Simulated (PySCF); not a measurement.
Cu(py)(OH), C₅H₆CuNO (singlet state).
SMILES: `[OH][Cu]<-[n]1ccccc1`

The closed-shell ground state was solved at several levels (PySCF, density fitting, gas phase, non-relativistic). Isolated species at its PBE0-D3(BJ)/def2-SVP geometry, gas phase.

| level | basis functions | HOMO (eV) | LUMO (eV) | gap (eV) | dipole (D) |
| --- | --- | --- | --- | --- | --- |
| PBE0/pcSseg-1 (pcSseg-2 on Cu) | 222 | -5.38 | -1.99 | 3.39 | 8.25 |
| PBE/pcJ-1 (pcSseg-1 on Cu) | 294 | -4.04 | -2.62 | 1.42 | 6.74 |
| CAM-B3LYP/def2-SVPD | 225 | -7.14 | -1.04 | 6.10 | 9.14 |
| PBE/pcSseg-1 (pcSseg-2 on Cu) | 222 | -4.16 | -2.66 | 1.50 | 6.77 |

(1) Estimate the row for B3LYP/pcSseg-1 (pcSseg-2 on Cu), a basis of 222 functions; the other rows only guide the guess.

(2) Over all these levels, which gives the widest orbital gap and which the narrowest?

(3) In the pcSseg-1 (pcSseg-2 on Cu) basis, how does the gap go with the fixed share of exact exchange?

(4) How far do the dipole and the HOMO energy spread over the levels?

Results:

(1) HOMO -5.15 eV, LUMO -2.14 eV, gap 3.01 eV, dipole 8.08 D.

(2) CAM-B3LYP/def2-SVPD (range-separated hybrid) has the widest, 6.10 eV, and PBE/pcJ-1 (pcSseg-1 on Cu) (GGA) the narrowest, 1.42 eV. Functional and basis both differ between the two, so the spread mixes both effects.

(3) PBE (0 %) 1.50 eV; B3LYP (20 %) 3.01 eV; PBE0 (25 %) 3.39 eV. Each rise in the share widens the gap here.

(4) The dipole runs from 6.74 to 9.14 D (mean 7.80 D) and the HOMO from -7.14 to -4.04 eV.

Wall-clock times with 14 atoms in the input: B3LYP/pcSseg-1 Cu:pcSseg-2 NMR shielding, 1.8 min; PBE0/pcSseg-1 Cu:pcSseg-2 NMR shielding, 2.4 min; PBE/pcSseg-1 Cu:pcSseg-2 NMR shielding, 2.8 min; TDDFT CAM-B3LYP/def2-SVPD, 3.4 min; PBE/pcJ-1 Cu:pcSseg-1 indirect spin-spin coupling, 6.5 min. They ran on one thread of Intel Xeon at 2.5 GHz. Each time covers all that its run computed. The hosts were shared, so the times are rough.
